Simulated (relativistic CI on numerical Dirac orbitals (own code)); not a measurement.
## One change at a time: Po LXXIII

Base calculation: Dirac-Coulomb-Breit CI, KLI orbitals optimised for each configuration, model QED (radiative potential, 1s self-energy scaled to tabulated hydrogen-like ionisation energies), unscaled Slater integrals.

CI space (outside the closed core [Ne]): 3s², 3s3p, 3p², 3s3d, 3d², 3p3d, 3p4s, 3d4s, 3s4s, 3s4p, 3s4d, 3s4f, 3s5s, 3s5p, 3s5d, 4s², 3s5f, 3s5g, 3s6s, 3s6p, 3s6d. Levels of other configurations are missing.

Variants: (1) valence Slater integrals scaled by 0.9; (2) Breit term removed. Shifts of the energy above 3s² ¹S0, in eV, for the lowest level and the first level of each name with at least 55 % of one term (blank where a level changes its place among those of its configuration and J or its character, or is not in the variant):

| Level | Base | Δ(1) | Δ(2) |
| --- | --- | --- | --- |
| 3s² ¹S0 | 0.00 | 0.00 | 0.00 |
| 3s3p ³P°0 | 172.24 | +0.95 | -6.82 |
| 3s3p ³P°1 | 191.56 | -0.86 | -6.19 |
| 3p² ³P0 | 410.02 | -1.55 | -13.79 |
| 3s3p ³P°2 | 851.62 | +1.02 | +0.80 |
| 3s3p ¹P°1 | 895.78 | -3.27 | +0.40 |
| 3p² ³P1 | 1072.08 | +0.26 | -6.49 |
| 3s3d ³D1 | 1102.66 | -0.15 | +2.34 |
| 3s3d ³D2 | 1121.81 | -2.27 | +1.57 |
| 3s3d ³D3 | 1251.98 | -0.11 | +6.62 |
| 3s3d ¹D2 | 1272.12 | -2.44 | +5.81 |
| 3p3d ³F°2 | 1287.52 | +1.50 | -3.84 |
| 3p² ³P2 | 1759.35 | -0.53 | +1.01 |
| 3p² ¹S0 | 1782.59 | -2.54 | +0.08 |
| 3p3d ³P°0 | 1995.40 | -1.31 | +1.67 |
| 3p3d ³P°1 | 1995.84 | -1.43 | +2.67 |
| 3p3d ³F°4 | 2119.01 | +1.20 | +7.19 |
| 3p3d ³D°3 | 2154.06 | -2.42 | +6.86 |
| 3p3d ¹P°1 | 2169.54 | -3.92 | +5.58 |
| 3d² ³F2 | 2221.98 | -0.11 | +4.79 |
| 3d² ³P0 | 2254.32 | -3.17 | +3.06 |
| 3d² ³F3 | 2366.15 | +0.40 | +8.66 |

At this charge energies of transitions that change n are usually good to better than 1 %, and those within a shell (Δn = 0) to a few per cent.

Ionisation energy from one configuration of each of the two ions, the ground ones as tabulated or assumed: base 9549.25 eV; Breit term removed 9559.33 eV. The NIST ASD value (theoretical) is 9550 ± 70 eV.

LS names give the leading component of a level, which can be under half, so a name can repeat, a term be missing and a line seem to break the LS rules.

Timing: 3 timed runs behind this took 0.55 to 1.3 s of wall time each, on one thread (processor not recorded).
